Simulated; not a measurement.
`C[CH](C)[SbH2]` + H₂O → `[OH][SbH2]` + propane  (formal hydrolysis of the Sb–C bond)

Gas-phase electronic energies from the program, PBE0-D4/def2-TZVP geometries. CCSD(T)/CBS adds triple-zeta CCSD(T) − MP2 to the extrapolated MP2 energy (def2 sets, frozen cores). This one scheme is used for every species. Functionals use def2-TZVPP. B3LYP here is the variant with VWN-RPA as its local correlation; programs differ in this. Elements past krypton have def2 core potentials. For Sb outer-core shells are correlated without core-valence functions, which leaves a few kJ/mol of doubt a bond.

Q: Is it downhill or uphill in electronic energy at CCSD(T)/CBS, and by how much? (Best estimate.)

A: the program gave: Downhill: ΔE = -14.8 kJ/mol.

Q: What do these levels give: BLYP-D4, B3LYP-D4, BLYP, PBE0, CCSD/def2-SVP, CCSD/def2-TZVPP? (Estimate.)

A: the program gave: BLYP-D4 -29.3, B3LYP-D4 -27.3, BLYP -46.3, PBE0 -26.3, CCSD/def2-SVP -18.4, CCSD/def2-TZVPP -17.5 kJ/mol.

Q: What do rigid-rotor, harmonic-oscillator terms from PBE0-D4/def2-TZVP frequencies (298.15 K, 1 bar) make of the CCSD(T)/CBS value? (Estimate.)

A: the program gave: ΔZPE = +4.8 kJ/mol, ΔH = -13.1 kJ/mol, ΔS = 13 J/(mol·K), ΔG = -16.9 kJ/mol.

Largest T1 diagnostic among the species: 0.014.

In def2-TZVPP, CCSD(T) changes the Hartree–Fock value by +30.8 kJ/mol (the triples alone add +3.5 kJ/mol) and MP2 changes it by +38.1 kJ/mol. From PBE to PBE0 (25 % exact exchange), in def2-TZVPP and without D4, ΔE moves by +4.3 kJ/mol. The D4 term adds +13.8 kJ/mol with B3LYP and +7.5 kJ/mol with PBE0; it sums over pairs of atoms, weighted by their polarisabilities, and B3LYP, whose exchange is more repulsive, gets the larger term.

Wall times of runs on species here (3 to 13 atoms): BLYP-D4/def2-TZVPP single point (4 runs), 0.2 to 2 s each; PBE0-D4/def2-TZVPP single point (4 runs), 0.2 to 2.3 s each; CCSD(T)/def2-SVP single point (4 runs), 0.15 to 4 s each; PBE0-D4/def2-TZVP relaxation (4 runs), 0.8 to 12 s each; CCSD(T)/def2-TZVPP single point (4 runs), 0.3 s to 1.8 min each; PBE0-D4/def2-TZVP vibrational analysis (4 runs), 0.8 s to 1.8 min each. They ran on 2 to 4 threads of Arm Neoverse V1 (where recorded). Some hosts were shared, and the program was a development build.
